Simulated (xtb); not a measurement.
xtb input:

```bash
xtb mol.xyz --gfn 2 --sp --chrg -1 --uhf 1
```
mol.xyz:
```
2

Au    -0.00000000    -0.00000000    -1.27682546
Au     0.00000000     0.00000000     1.27682546
```

Question: Predict the final energy.

Answer: -7.82384 Eh (GFN2-xTB).
